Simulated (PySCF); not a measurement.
A PySCF script (with the pyscf-properties extension) for the NMR shieldings of SMILES CC#CC[C@@H](C)[AsH][SiH3], C$_{6}$H$_{13}$AsSi, on a GFN2-xTB geometry:

```python
import basis_set_exchange as bse
import numpy as np
from pyscf import gto, dft
from pyscf.prop import nmr

atoms = """
C    -3.747180    1.392877    0.298324
C    -2.412938    1.026713   -0.127775
C    -1.310707    0.732291   -0.495562
C     0.027025    0.325055   -0.878730
C     0.572048   -0.757392    0.059537
C    -0.287070   -2.014833   -0.006123
As    2.465063   -1.178012   -0.464827
Si    3.444716    0.721505    0.451687
H    -4.362208    1.643166   -0.565952
H    -4.209207    0.560253    0.829281
H    -3.705479    2.255207    0.963585
H     0.686230    1.203557   -0.857073
H     0.008805   -0.060051   -1.906829
H     0.553047   -0.370317    1.086023
H     0.095013   -2.772097    0.680346
H    -1.319346   -1.790254    0.262785
H    -0.277929   -2.431111   -1.015038
H     2.731487   -1.984712    0.782799
H     3.405899    1.834304   -0.509527
H     4.854855    0.484793    0.779924
H     2.778958    1.195999    1.674133
"""
names = dict.fromkeys(["C", "As", "Si", "H"], "pcSseg-1")
basis = {el: gto.basis.parse(bse.get_basis(n, elements=[el], fmt="nwchem")) for el, n in names.items()}
mol = gto.M(atom=atoms, basis=basis, charge=0, verbose=0)
mf = dft.RKS(mol, xc="PBE0")
mf.grids.level = 2
mf.grids.alignment = dft.numint.BLKSIZE   # the property module wants whole blocks of grid points
mf.conv_tol = 1e-9
mf.kernel()

calc = nmr.RKS(mf)   # GIAO
C = mf.mo_coeff
Co = C[:, mf.mo_occ > 0]
resp = mf.gen_response(singlet=True, hermi=2)
def vind(x):   # induced exchange potential for any number of trial vectors
    d = np.einsum("pi,xij,qj->xpq", C, 2 * x.reshape(-1, C.shape[1], Co.shape[1]), Co, optimize=True)
    return np.einsum("xpq,pi,qj->xij", resp(d - d.transpose(0, 2, 1)), C, Co, optimize=True).ravel()
mo1, _ = nmr.rhf.solve_mo1(calc, with_cphf=vind)
sigma = calc.kernel(mo1)
for i, s in enumerate(sigma):   # ppm
    w = np.linalg.eigvalsh((s + s.T) / 2)
    print("%2d %-2s iso %8.1f  s11 %8.1f  s22 %8.1f  s33 %8.1f" % (i, mol.atom_pure_symbol(i), w.mean(), *w))
```

Question: Give the expected output.

Answer: 
```
 0 C  iso    182.2  s11    174.8  s22    174.8  s33    196.9
 1 C  iso    101.5  s11     16.9  s22     23.2  s33    264.6
 2 C  iso    102.0  s11     10.4  s22     19.5  s33    276.0
 3 C  iso    158.6  s11    143.9  s22    155.9  s33    176.1
 4 C  iso    149.4  s11    137.5  s22    147.2  s33    163.6
 5 C  iso    162.3  s11    150.3  s22    151.7  s33    185.1
 6 As iso   1739.5  s11   1543.4  s22   1610.8  s33   2064.2
 7 Si iso    430.0  s11    386.0  s22    427.3  s33    476.8
 8 H  iso     29.7  s11     24.3  s22     27.8  s33     37.0
 9 H  iso     29.7  s11     24.2  s22     28.6  s33     36.3
10 H  iso     29.7  s11     24.3  s22     28.0  s33     36.9
11 H  iso     29.3  s11     21.5  s22     32.3  s33     34.0
12 H  iso     29.7  s11     24.1  s22     31.0  s33     33.8
13 H  iso     29.3  s11     24.6  s22     29.9  s33     33.5
14 H  iso     30.5  s11     25.2  s22     29.0  s33     37.2
15 H  iso     29.4  s11     23.5  s22     28.8  s33     36.0
16 H  iso     30.8  s11     26.9  s22     29.0  s33     36.5
17 H  iso     29.1  s11     21.5  s22     25.1  s33     40.6
18 H  iso     27.8  s11     24.0  s22     25.7  s33     33.6
19 H  iso     27.6  s11     23.7  s22     24.7  s33     34.5
20 H  iso     27.6  s11     23.6  s22     25.9  s33     33.3
```

These numbers come from an equivalent density-fitted implementation of the same equations, which agrees with the script to about 0.01 ppm for H and up to a few tenths of a ppm for heavy atoms, so last digits may differ.

Relativistic effects, spin–orbit coupling among them, are left out; they matter for As and for the light atoms bonded to it.

Size and cost of the density-fitted run: 232 basis functions, 2.8 min wall time on 1 thread of an Intel Xeon, shared host; peak memory 1.1 GiB.
